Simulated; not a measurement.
Polarisability of the niobium ion Nb3+, [Kr] 4d2, at imaginary frequency. Calculated with a radial shooting solver on a logarithmic mesh with Libxc functionals: scalar-relativistic Kohn-Sham, PBE, spin-polarised, spherical densities, finite nucleus; open shells are filled with parallel spins first (spin-orbit coupling, left out, can overturn this in heavy ions); Fermi nuclear charge, rms radius 4.324 fm. Response by self-consistent Sternheimer equations with the Hartree and adiabatic LDA kernel, the relativistic mass of each level held fixed and spin-orbit coupling left out.

w (hartree),alpha1(iw) (bohr^3)
0.00266,6.073
0.0143,6.070
0.0360,6.055
0.0697,6.007
0.118,5.892
0.186,5.661
0.280,5.270
0.413,4.705
0.605,3.987
0.892,3.148
1.35,2.229
2.12,1.335
3.59,0.6378
6.94,0.2352
17.5,0.05890

Static values: alpha1 = 6.073 bohr^3 (0.9000 angstrom^3; uncoupled 8.555). C6 = 26.28, triple-dipole C9 = 108.9 atomic units. One-pole (London) frequency 4 C6 / (3 alpha1^2) = 0.950 hartree, against 1.152 for minus the highest occupied eigenvalue.

Time and hardware: the run behind this took 1.1 s of wall time on one thread (processor not recorded).
